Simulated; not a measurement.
Reactions of CH5FOSi, SMILES `C[SiH](O)F`.

Computed with an electronic-structure code on PBE0-D4/def2-TZVP structures; ΔE is electronic, products minus reactants. CCSD(T)/CBS is the MP2 limit (def2-TZVPP, def2-QZVPP) plus CCSD(T) − MP2 in def2-TZVPP, frozen cores. This one scheme is used for every species, atoms too. Functionals use def2-TZVPP. Open shells (•) are unrestricted, without spin–orbit coupling. For Ge outer-core shells are correlated without core-valence functions, so the limit isn't a true one: a few kJ/mol of doubt a bond, and 10 to 20 or more in all where bonds break to atoms. Scalar relativity is left out up to krypton. One conformer a species, not always the lowest.

| reaction | CCSD(T)/CBS(def2) (kcal/mol) |
| --- | --- |
| `C[SiH](O)F` + `S[SiH2]Cl` → `O[SiH](F)S[SiH2]Cl` + CH₄ | ? |
| `C[SiH](O)F` + `BO` → `BO[SiH](C)F` + H₂O | ? |
| `C[SiH](O)F` + H₂S → `O[SiH](F)S` + CH₄ | -14.9 |
| `C[SiH](O)F` + `[NH2][GeH2][OH]` → `[OH][GeH2][NH][SiH](O)F` + CH₄ | -23.9 |
| `C[SiH](O)F` + `[CH3]`• → `C[Si](O)F`• + CH₄ | -11.6 |
| `C[SiH](O)F` → `[CH2][SiH](O)F`• + H• | 109.0 |
| `C[SiH](O)F` + `C#CNCN` → `C#CN(C)CN` + `O[SiH2]F` | 16.4 |
| `C[SiH](O)F` + silanol → `C[SiH](F)[SiH2]O` + H₂O | 31.1 |
| `C[SiH](O)F` + `O[SiH2]O` → `C[SiH](O)O[SiH2]O` + H–F | ? |
| `C[SiH](O)F` → H• + `C[SiH]([O])F`• | 128.1 |

(1) Fill in the missing values. (An estimate is asked.)

Largest T1 diagnostic: 0.017, for `C[SiH]([O])F`•.

Answers

(1) The calculation gave: `C[SiH](O)F` + `S[SiH2]Cl` → `O[SiH](F)S[SiH2]Cl` + CH₄: -16.6 kcal/mol; `C[SiH](O)F` + `BO` → `BO[SiH](C)F` + H₂O: +0.8 kcal/mol; `C[SiH](O)F` + `O[SiH2]O` → `C[SiH](O)O[SiH2]O` + H–F: +5.3 kcal/mol.

Wall-clock times of runs on species here (2 to 14 atoms): PBE0-D4/def2-TZVPP single point (23 runs), 0.15 to 12 s each on 2 to 4 threads, plus one NVIDIA H100 GPU for 3 of the runs; PBE0-D4/def2-TZVP vibrational analysis (17 runs), 0.8 s to 11 min each on 2 to 4 threads. They ran on various AMD EPYC, Arm Neoverse and Intel Xeon processors (where recorded). Some hosts and some GPUs were shared, and the program was a development build.
